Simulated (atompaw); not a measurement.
# Nd (Z = 60): PAW (atompaw) pseudisation with PBEsol, scalar-relativistic reference atom.

- Element: Nd
- Generator: atompaw 4.2.0.5
- Type: PAW
- Functional: PBEsol
- Relativity: scalar-relativistic
- Frozen core: [Kr] 4d10
- Valence charge: 14
- Reference configuration: 4f3 5s2 5p6 5d0 6s0 6p0 (charge +3)
- Partial waves: 5s (bound): rc 2.45 bohr; 6s (bound, empty): rc 3.00 bohr; 5p (bound): rc 1.85 bohr; 6p (bound, empty): rc 3.00 bohr; 5d (bound, empty): rc 3.00 bohr; 5d channel at 0.05 Ry: rc 3.00 bohr; 4f (bound): rc 1.50 bohr; 4f channel at -1.95 Ry: rc 1.50 bohr
- Local potential: bessel scheme, radius 2.35 bohr
- Core correction: smooth core density matched at 1.95 bohr
- Augmentation charge: sinc compensation charge, radius 2.60 bohr; PAW radius 3.00 bohr; waves and projectors: custom rrkj gramschmidtortho

**Question.** Estimate the cutoffs (Ry, on a coarse ladder) from which the occupation-weighted sum of valence levels, in a spherical-Bessel basis at the reference potential, stays within 10 and 1 mRy of its value at 400 Ry.

**Answer.** 60 Ry and 100 Ry.

**Question.** What does a ghost test show?

**Answer.** No extra level below or beside the all-electron valence levels (s, p, d, f tested).

**Question.** Is the overlap operator S = 1 + Σ q|β⟩⟨β| positive definite (Bessel basis up to 400 Ry)?

**Answer.** Yes: its lowest eigenvalue is 0.21 (d channel).

**Question.** Which valence shell sets the plane-wave cutoff?

**Answer.** 4f: its level needs 80 Ry to come within 1 mRy, against 25 Ry for 5p.

Run time: the atompaw run behind this took 13 s on one thread (processor not recorded).
